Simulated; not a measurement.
Results of a calculation; reference values are marked as such.
Cu2+, configuration [Ar] 3d(up 4.75, down 4.25) (fractional occupations, a model configuration). Level of theory: scalar-relativistic Kohn-Sham, PBE, spin-polarised, spherical densities, finite nucleus; Fermi nuclear charge, rms radius 3.8823 fm (a radial shooting solver on a logarithmic mesh with Libxc functionals).

Normalised radial functions P(r) = r R(r), r in bohr:

```
   r/bohr * 3p down, o 3d up (the largest magnitude, 1.19, reaches the edge; | marks zero, & curves that meet)
 0.006531                             &
 0.009437                             o*
  0.01353                             o*
  0.01954                             o *
  0.02801                             o  *
  0.04015                             o     *
  0.05801                             |o       *
  0.08315                             | o          *
   0.1192                             |   o          *
   0.1722                             |      o    *
   0.2468                             | *          o
   0.3566               *             |                  o
   0.5111   *                         |                      o
   0.7326  *                          |                     o
    1.059            *                |                 o
    1.517                      *      |          o
    2.175                           * |     o
    3.142                             * o
```

3p down: eigenvalue -97.328 eV, 1 radial node at r = 0.260 bohr, <r> = 0.745 bohr, 90 % of the charge inside 1.15 bohr. 3d up: eigenvalue -29.884 eV, 0 radial nodes, <r> = 0.920 bohr, 90 % of the charge inside 1.60 bohr.

The run behind this took 0.13 s of wall time on one thread (processor not recorded).
